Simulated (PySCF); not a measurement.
# Core-level binding energies of Cu(CO)Cl

Cu(CO)Cl, CClCuO (singlet state).
Geometry (PBE0-D3(BJ)/def2-SVP, Å), atoms numbered from 1 in this order:
```
atom  x, y, z in Å
Cu1   -0.0076    0.0067   -0.6672
C2     0.0043    0.0005    1.1447
O3     0.0175   -0.0096    2.2743
Cl4   -0.0143    0.0024   -2.7518
```

The calculation used PySCF 2.14.0, delta-SCF UKS SCAN, pcX-2 on the ionised atom (unc-x2c-TZVPall on a metal), pcseg-1 elsewhere, spin-free X2C. Binding energies are ΔSCF values: E(core-ionised, relaxed orbitals) − E(ground state) at a fixed geometry, referred to the vacuum level.

List the computed XPS lines with their assignment.

```
atom(s)                environment     level  binding energy (eV)  2p1/2 (eV)  count
    Cl4      chlorine bonded to Cu     Cl 1s              2827.24           –      1
    Cu1  copper bonded to C and Cl  Cu 2p3/2               940.24      960.90      1
    Cl4      chlorine bonded to Cu  Cl 2p3/2               204.61      206.26      1
```

Express the binding energy of Cl 1s of Cl4 in atomic units and per mole.

2827.24 eV = 103.8992 Eh = 272787 kJ/mol.

Which photon energy gives electrons from Cl 1s of Cl4 a kinetic energy of 20 eV, and what is their de Broglie wavelength?

hν = 2827.24 + 20 = 2847.24 eV, recoil neglected; λ = 12.264 Å/√(E/eV) = 2.74 Å.

Not every level is listed. For 2p shells one spin-free hole was relaxed; a mean-field spin–orbit operator and the ground-state splitting of the three 2p orbitals were then diagonalised within the shell. The shell's mean is (2 × 2p3/2 + 2p1/2)/3, and the degeneracies 2j + 1 give areas of 2:1. 2p1/2 minus 2p3/2 (ligand field included): Cu 20.65 eV, Cl 1.65 eV. Satellites of the metal's 2p lines aren't described. No level of carbon or oxygen is listed. Isolated species at its PBE0-D3(BJ)/def2-SVP geometry, gas phase. Metal 2p energies of this one-determinant scheme are less reliable than its 1s energies.

Time and hardware: the PySCF run behind this (4 atoms in its input) took 11 s (wall time) on one thread (processor not recorded).
